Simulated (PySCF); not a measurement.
PySCF was given this input:
```python
from pyscf import gto, scf, dft

mol = gto.Mole()
mol.atom = '''
    F     1.40411511   -0.28283952   -1.02131229
    C     0.76712540   -0.06168844    0.12248110
    F     1.38633522    1.39065258    0.82007081
    F     1.02641252   -1.06809983    0.94881838
    C    -0.76712540    0.06168844   -0.12248110
    F    -1.02641252    1.06809983   -0.94881838
    F    -1.24344065   -1.05549696   -0.65908857
    F    -1.40411511    0.28283952    1.02131229
'''
mol.basis = 'sto-3g'
mol.verbose = 4
mol.build()

mf = dft.RKS(mol)
mf.xc = 'pbe0'
mf.kernel()
```

Task: What does this run give for the number of basis functions, HOMO energy, Mulliken (on the basis functions themselves) charges in atom order, HOMO-LUMO gap?

Result: 
| Property | Value |
|---|---|
| number of basis functions | 40 |
| HOMO energy | -4.91 eV |
| Mulliken (on the basis functions themselves) charges in atom order | F1 -0.07, C2 0.23, F3 -0.12, F4 -0.07, C5 0.32, F6 -0.10, F7 -0.10, F8 -0.10 |
| HOMO-LUMO gap | 8.23 eV |
